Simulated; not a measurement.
Vertical singlet–triplet gap (eV) of eight compounds of closed-shell metals: PBE beside CAM-B3LYP, computed with an electronic-structure code for isolated molecules in the bases named; differences from unrounded values. The eight are the first of their class met in an unordered collection, after screening for sound electronic states; none was chosen by its value. Functionals give these values as differences of separate SCF runs (ΔSCF), EOM-CCSD as a root; each molecule has one DFT geometry for both levels.

```csv
molecule,basis,CAM-B3LYP
"Al(H)(OH)2(AsH3) (AlAsH6O2), SMILES [AsH3].[OH][AlH][OH] (of its parts, which are bonded in the computed structure), neutral, multiplicity 1",def2-SVPD,6.17
"Al(F)(OH)(OSiH3) (AlFH4O2Si), SMILES [OH][Al]([F])[O][SiH3]",def2-SVPD,6.85
"Al(CF3)(H)(OH) (CH2AlF3O), SMILES [OH][AlH][C](F)(F)F",def2-SVPD,5.83
"Ga(H)2(Me)(NH3) (CH₈GaN), SMILES N.[CH3][GaH2] (of its parts, which are bonded in the computed structure), neutral, multiplicity 1",def2-SVPD,6.25
"Al(vinyl)(OH)2 (C2H5AlO2), SMILES C=[CH][Al]([OH])[OH]",def2-SVPD,4.06
"Ga(H)2(F)(AsH3) (AsFGaH5), SMILES [AsH3].[F][GaH2] (of its parts, which are bonded in the computed structure), neutral, multiplicity 1",def2-SVPD,6.37
"Al2(mu-NH2)2(H)4 (Al2H8N2), SMILES [NH2][AlH2].[NH2][AlH2] (of the two monomers; the molecule is their bridged dimer), neutral, multiplicity 1",def2-SVPD,6.83
"Ga(OH)(SiH3)2 (GaH7OSi2), SMILES [OH][Ga]([SiH3])[SiH3]",def2-SVPD,3.83
```

Task: Estimate the PBE values and say how PBE differs from CAM-B3LYP over the set. (Estimate from the structure and the level; the computed values follow.)

Result: 
```
molecule                                                                                                                                         PBE  difference
----------------------------------------------------------------------------------------------------------------------------------------------  ----  ----------
Al(H)(OH)2(AsH3) (AlAsH6O2), SMILES [AsH3].[OH][AlH][OH] (of its parts, which are bonded in the computed structure), neutral, multiplicity 1    5.45       -0.72
Al(F)(OH)(OSiH3) (AlFH4O2Si), SMILES [OH][Al]([F])[O][SiH3]                                                                                     5.65       -1.19
Al(CF3)(H)(OH) (CH2AlF3O), SMILES [OH][AlH][C](F)(F)F                                                                                           4.90       -0.93
Ga(H)2(Me)(NH3) (CH₈GaN), SMILES N.[CH3][GaH2] (of its parts, which are bonded in the computed structure), neutral, multiplicity 1              5.59       -0.66
Al(vinyl)(OH)2 (C2H5AlO2), SMILES C=[CH][Al]([OH])[OH]                                                                                          4.14        0.08
Ga(H)2(F)(AsH3) (AsFGaH5), SMILES [AsH3].[F][GaH2] (of its parts, which are bonded in the computed structure), neutral, multiplicity 1          5.68       -0.69
Al2(mu-NH2)2(H)4 (Al2H8N2), SMILES [NH2][AlH2].[NH2][AlH2] (of the two monomers; the molecule is their bridged dimer), neutral, multiplicity 1  5.70       -1.13
Ga(OH)(SiH3)2 (GaH7OSi2), SMILES [OH][Ga]([SiH3])[SiH3]                                                                                         3.45       -0.38
```
PBE lies below CAM-B3LYP in 7 and above it in 1 of the eight; the mean signed difference is -0.70 and the largest -1.19 eV.
